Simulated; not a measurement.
One start relaxed at several levels (unnamed code in def2-TZVP with def2 ECPs; correlated levels with the program's default frozen cores; PBE unrestricted, r2SCAN unrestricted, B3LYP (VWN5) unrestricted, PBE0 unrestricted, CCSD(T) restricted): TaN, multiplicity 1.

```xyz
2

Ta    -0.0124    -0.0243    -1.1960
N      0.0124     0.0243     1.1960
```
Charge 0, spin multiplicity 1.

CCSD(T) started from a stationary point reached with PBE0/def2-TZVP with def2 ECPs. Bonds are judged by distance (1.2 times the sum of covalent radii, 1.32 for bridging hydrogen, 1.5 where pieces are held stiffly; atoms across a flat four-ring of two O, N, S or halogen bridges, and doubly bridged s-block atoms, are not joined).

The multiplicity alone is fixed; the levels may sit in different spatial states.

| level | first stationary point | lowering from it (kcal/mol) | final structure | point group | N–Ta bonds (Å) | lowest mode (cm⁻¹) | rough cost (core-s, shared machine) |
|---|---|---|---|---|---|---|---|
| PBE | minimum | 0.0 | same bonds | C∞v | 1.694 | 1074 | 80 |
| r2SCAN | minimum | 0.0 | same bonds | C∞v | 1.686 | 1096 | 200 |
| B3LYP (VWN5) | minimum | 0.0 | same bonds | C∞v | 1.684 | 1105 | 90 |
| PBE0 | minimum | 0.0 | same bonds | C∞v | 1.673 | 1130 | 70 |
| CCSD(T) | minimum | 0.0 | same bonds | C∞v | [?] | [?] | 200 (from a pre-relaxed start) |

Question: Estimate the withheld CCSD(T) entries.

Answer: 
- CCSD(T), N–Ta bonds (Å): 1.701
- CCSD(T), lowest mode (cm⁻¹): 1062

No other multiplicity that converged ends lower. Spin–orbit coupling is left out, which matters for heavy atoms.
PBE: With <S²> = 0.57, this M_S = 0 solution mixes singlet and triplet and is not a pure singlet.
r2SCAN: With <S²> = 0.80, this M_S = 0 solution mixes singlet and triplet and is not a pure singlet.
B3LYP (VWN5): With <S²> = 0.44, this M_S = 0 solution mixes singlet and triplet and is not a pure singlet.
PBE0: With <S²> = 0.59, this M_S = 0 solution mixes singlet and triplet and is not a pure singlet.
CCSD(T): The log notes that the restricted HF determinant, a minimum among restricted ones, is lowered by spin polarisation, as is common in HF with low-lying triplets, stretched bonds or diradicals.
CCSD(T): Frozen orbitals beyond the core potentials: 1.
